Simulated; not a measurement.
Results of a calculation; reference values are marked as such.
All-electron atom: Mc in [Rn] 5f14 6d10 7s2 7p3 (a chosen configuration; the ground configuration is not known). Code: a radial shooting solver on a logarithmic mesh with Libxc functionals. Model: scalar-relativistic Kohn-Sham, PBE, spin-polarised, spherical densities, finite nucleus; open shells are filled with parallel spins first (spin-orbit coupling, left out, can overturn this in heavy ions); Fermi nuclear charge, rms radius 6.1 fm (estimated from 0.836 A^(1/3) + 0.57 fm).

Normalised radial functions P(r) = r R(r), r in bohr:

```
   r/bohr * 6d down, o 7s down, + 7p down (the largest magnitude, 0.954, reaches the edge; | marks zero, & curves that meet)
0.0008282                             & o
 0.001141                             & o
 0.001583                             & o
  0.00218                             & o
 0.003003                             & o
 0.004135                             & o
 0.005695                             *+o
 0.007842                             *&
   0.0108                            o*+
  0.01487                           o |*+
  0.02065                          o  | &
  0.02843                          o  | +*
  0.03916                            o|+   *
  0.05392                            +|  o   *
  0.07426                          +  |    o *
   0.1023                           + |o*
   0.1408                        &    | +
   0.1939                   *    o    |   +
   0.2692                          *  +   o
   0.3708                        +    |       o *
   0.5106                          &  |            *
   0.7031                o         *  |     +
   0.9683       *                  o  |       +
    1.333  *                         +|               o
    1.836          *     +            |                       o
    2.529           +        *        |                o
    3.511              +           *  |      o
    4.835                    +        * o
    6.658                         +   &
    9.169                            +&
```

6d down: eigenvalue -21.321 eV, 3 radial nodes at r = 0.114, 0.289, 0.669 bohr, <r> = 1.46 bohr, 90 % of the charge inside 2.15 bohr. 7s down: eigenvalue -17.656 eV, 6 radial nodes at r = 0.00943, 0.0422, 0.111, 0.238, 0.480, 1.01 bohr, <r> = 2.04 bohr, 90 % of the charge inside 2.94 bohr. 7p down (empty): eigenvalue -3.078 eV, 5 radial nodes at r = 0.0436, 0.123, 0.273, 0.568, 1.28 bohr, <r> = 3.25 bohr, 90 % of the charge inside 4.89 bohr.

The run behind this took 0.43 s of wall time on one thread (processor not recorded).
